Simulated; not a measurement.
Reactions of H5SbSi (`[SiH3][SbH2]`).

Gas-phase electronic energies from the program, PBE0-D4/def2-TZVP geometries. CCSD(T)/CBS adds triple-zeta CCSD(T) − MP2 to the extrapolated MP2 energy (def2 sets, frozen cores). This one scheme is used for every species. Double bonds are as drawn, so ΔE can hold a change between cis and trans. DFT in def2-TZVPP. Elements past krypton have def2 core potentials. For In, Sb outer-core shells are correlated without core-valence functions, which leaves a few kJ/mol of doubt a bond. One conformer a species, not always the lowest. Close contacts that the SMILES don't draw, and that count in the energies: In···O 2.48 Å in `OC[CH2][InH2]`.

| reaction | CCSD(T)/CBS(def2) (kJ/mol) |
| --- | --- |
| `[SiH3][SbH2]` + `C/C(O)=[N]\[AlH2]` → `C/C(O)=[N]\[SbH2]` + `[AlH2][SiH3]` | 143 |
| `[SiH3][SbH2]` + `C[O][In]([OH])[O]C(C)C` → `C[O][In]([OH])[O][SiH3]` + `C[CH](C)[SbH2]` | ? |
| `[SiH3][SbH2]` + `CCOC(F)F` → `[F][SbH][SiH3]` + `CCOCF` | ? |
| `[SiH3][SbH2]` + `OB(O)O[SiH3]` → `OB(O[SiH3])O[SiH3]` + stibine | ? |
| `[SiH3][SbH2]` + dimethylamine → `C[N](C)[SbH2]` + SiH₄ | 62 |
| `[SiH3][SbH2]` + `OC[CH2][InH2]` → `OC[SiH2][SbH2]` + `[CH3][InH2]` | 7 |
| `[SiH3][SbH2]` + `CCOCF` → `[CH3][SbH][SiH3]` + `COCF` | -6 |
| `[SiH3][SbH2]` + `O[SiH](Cl)CCl` → `[SiH3][SbH][Cl]` + `O[SiH2]CCl` | 51 |
| `[SiH3][SbH2]` + HCl → `[Cl][SbH2]` + SiH₄ | -24 |
| `[SiH3][SbH2]` + `CSC(=O)CCl` → `ClC[SiH2][SbH2]` + `CSC=O` | -17 |

Fill in the missing values. (An estimate is asked.)

Computed: `[SiH3][SbH2]` + `C[O][In]([OH])[O]C(C)C` → `C[O][In]([OH])[O][SiH3]` + `C[CH](C)[SbH2]`: -105.0 kJ/mol; `[SiH3][SbH2]` + `CCOC(F)F` → `[F][SbH][SiH3]` + `CCOCF`: -50.9 kJ/mol; `[SiH3][SbH2]` + `OB(O)O[SiH3]` → `OB(O[SiH3])O[SiH3]` + stibine: -38.9 kJ/mol.

Largest T1 diagnostic: 0.016, for `C[O][In]([OH])[O][SiH3]`.

Wall-clock times of runs on species here (2 to 19 atoms): PBE0-D4/def2-TZVPP single point (29 runs), 0.2 to 23 s each on 2 to 4 threads, plus one NVIDIA H100 GPU for 2 of the runs; PBE0-D4/def2-TZVP vibrational analysis (22 runs), 1.5 s to 7.9 min each on 2 to 4 threads. They ran on various AMD EPYC, Arm Neoverse and Intel Xeon processors (where recorded). Some hosts and some GPUs were shared, and the program was a development build.
